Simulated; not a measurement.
Values are calculated unless marked as measured or tabulated.
Problem. Coherent X-ray form factor from a spherical all-electron density. Level of theory: Dirac Kohn-Sham, OLYP, spin-unpolarised, spherical densities, finite nucleus; Fermi nuclear charge, rms radius of each element as measured or else 0.836 A^(1/3) + 0.57 fm (a radial shooting solver on a logarithmic mesh with Libxc functionals).

| sin(theta)/lambda (1/angstrom) | f0 (electrons) |
|---|---|
| 0.05 | 93.621 |
| 0.1 | 90.155 |
| 0.15 | 85.767 |
| 0.2 | 81.149 |
| 0.25 | 76.573 |
| 0.3 | 72.184 |
| 0.4 | 64.324 |
| 0.5 | 57.828 |
| 0.6 | 52.445 |
| 0.8 | 43.922 |
| 1 | 37.446 |
| 1.25 | 31.195 |
| 1.5 | 26.194 |
| 2 | 19.006 |

The species is in the configuration that NIST lists as its ground one. Which atom or ion scatters so?

Solution. The curium ion Cm+, [Rn] 5f7 7s2. Extrapolating in s^2 from the first two rows gives f0(0) = 94.8, near the electron count 95; among species with that count, the fall with angle is slower the higher Z, and the table is that of Z = 96; from so few rows the species is fixed only to a neighbour or two.

Time and hardware: the calculation behind this took 0.27 s (wall time) on one thread (processor not recorded).
